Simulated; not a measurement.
Reaction (formal exchange of groups at the Sn–C bond): `O[SiH2][CH2][SnH3]` + `C=C[O][AlH2]` → `C=C[O][AlH][SnH3]` + `C[SiH2]O`

Computed with an electronic-structure code on PBE0-D4/def2-TZVP structures; ΔE is electronic, products minus reactants. CBS: MP2 limit from def2 TZ/QZ plus the TZ coupled-cluster correction, frozen cores. This one scheme is used for every species. DFT in def2-TZVPP. B3LYP here is the variant with VWN-RPA as its local correlation; programs differ in this. def2 core potentials past Kr. For Sn outer-core shells are correlated without core-valence functions, which leaves a few kJ/mol of doubt a bond. One conformer a species, not always the lowest.

(1) Is it downhill or uphill in electronic energy at CCSD(T)/CBS, and by how much? (An estimate is asked.)

(2) What do these levels give: r2SCAN-D4, B3LYP-D4, ωB97X-V, PBE, PBE0, HF/def2-TZVPP, MP2/def2-TZVPP, SCS-MP2/def2-TZVPP, CCSD(T)/def2-TZVPP, HF/def2-QZVPP, SCS-MP2/def2-QZVPP, CCSD/CBS(def2)? (An estimate is asked.)

Largest T1 diagnostic among the species: 0.014.

Answers

(1) The calculation gave: Downhill: ΔE = -0.55 eV.

(2) The calculation gave: r2SCAN-D4 -0.63, B3LYP-D4 -0.60, ωB97X-V -0.57, PBE -0.70, PBE0 -0.69, HF/def2-TZVPP -0.62, MP2/def2-TZVPP -0.49, SCS-MP2/def2-TZVPP -0.49, CCSD(T)/def2-TZVPP -0.53, HF/def2-QZVPP -0.61, SCS-MP2/def2-QZVPP -0.50, CCSD/CBS(def2) -0.57 eV.

In def2-TZVPP, CCSD(T) changes the Hartree–Fock value by +0.08 eV (the triples alone add +0.02 eV) and MP2 changes it by +0.13 eV. The D4 term adds +0.06 eV with B3LYP and +0.03 eV with PBE0; it sums over pairs of atoms, weighted by their polarisabilities, and B3LYP, whose exchange is more repulsive, gets the larger term.

Wall-clock times of runs on species here (9 to 12 atoms): PBE0-D4/def2-TZVPP single point (4 runs), 2.5 to 3.2 s each on 2 to 4 threads, plus one NVIDIA H100 GPU for one of the runs; PBE0-D4/def2-TZVP vibrational analysis (2 runs), 2.1 min each on 2 threads. They ran on various AMD EPYC, Arm Neoverse and Intel Xeon processors (where recorded). Some hosts and some GPUs were shared with other jobs. The program was a development build.
